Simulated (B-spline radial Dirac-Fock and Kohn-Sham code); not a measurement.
## How the binding energies of Po³⁺ add up

System: polonium as Po³⁺, configuration 1s2 2s2 2p6 3s2 3p6 3d10 4s2 4p6 4d10 4f14 5s2 5p6 5d10 6s2 6p1; nuclear rms radius 5.5628 fm (A = 209).

Input file task.json (cfg lists n, l and occupation; rrms is the nuclear radius in fm):

```json
{"items": [{
  "Z": 84,
  "q": 3,
  "cfg": [[1, 0, 2], [2, 0, 2], [2, 1, 6], [3, 0, 2], [3, 1, 6], [3, 2, 10], [4, 0, 2], [4, 1, 6], [4, 2, 10], [4, 3, 14], [5, 0, 2], [5, 1, 6], [5, 2, 10], [6, 0, 2], [6, 1, 1]],
  "A": 209,
  "rrms": 5.5628,
  "do": ["binding"]
}]}
```

Command: `python xray_run.py task.json out`

These are calculated numbers from an atomic code on a B-spline grid; the model is Dirac-Fock energy differences between relaxed states, corrected for Breit and QED terms. Correlation energy is missing from these numbers. Energies are counted from the vacuum level.

All terms are in eV, carry their sign (relaxation lowers the binding energy) and add up to the binding energy; ⟨r⟩ is the mean radius of the orbital in the initial state.

```csv
subshell,−ε (Koopmans),relaxation,Breit,self-energy,vacuum polarisation,binding energy,⟨r⟩ (bohr)
1s,93766.4,-96.10,-350.60,-238.37,52.55,93133.9,0.016
2s,17101.1,-57.29,-41.44,-36.74,7.70,16973.3,0.065
2p1/2,16409.2,-62.50,-68.59,-1.74,0.61,16277.0,0.053
2p3/2,13949.3,-57.95,-39.02,-3.13,-0.25,13848.9,0.062
3s,4246.7,-31.76,-7.81,-8.57,1.76,4200.3,0.168
3p1/2,3935.4,-33.12,-13.35,-0.59,0.15,3888.5,0.159
3p3/2,3376.0,-30.62,-7.01,-0.80,-0.08,3337.5,0.175
3d3/2,2873.5,-33.94,-5.82,0.60,-0.08,2834.2,0.152
3d5/2,2756.4,-33.08,-3.75,0.29,-0.08,2719.7,0.157
4s,1050.7,-13.36,-1.64,-2.17,0.45,1034.0,0.370
4p1/2,913.8,-13.39,-2.90,-0.10,0.03,897.4,0.371
4p3/2,773.2,-12.00,-1.28,-0.15,-0.03,759.7,0.404
4d3/2,550.9,-12.01,-0.82,0.17,-0.03,538.2,0.407
4d5/2,524.4,-11.58,-0.36,0.10,-0.02,512.5,0.418
4f5/2,233.5,-11.77,0.15,0.14,-0.02,222.0,0.425
4f7/2,227.4,-11.55,0.34,0.12,-0.02,216.3,0.430
5s,226.2,-3.71,-0.28,-0.45,0.09,221.9,0.818
5p1/2,175.8,-3.44,-0.48,0.01,0.00,171.9,0.869
5p3/2,147.9,-2.86,-0.16,0.00,-0.01,144.9,0.950
5d3/2,73.74,-2.14,-0.03,0.05,-0.01,71.60,1.135
5d5/2,70.07,-1.97,0.03,0.03,-0.01,68.15,1.172
6s,47.36,-0.39,-0.04,-0.07,0.02,46.87,1.965
6p,34.54,-0.19,-0.03,0.01,0.00,34.32,2.451
```

For the deepest level, K (1s), the Breit terms make up -0.376 % of the binding energy, QED -0.200 % and orbital relaxation -0.103 %.

Going to the tabulated ground configuration of the next ion removes an electron from P2,3 (6p), computed at 34.32 eV. NIST lists 36 ± 1.7 eV as the ionisation energy of this species (theoretical), +1.68 eV from the computed value, within the stated uncertainty.
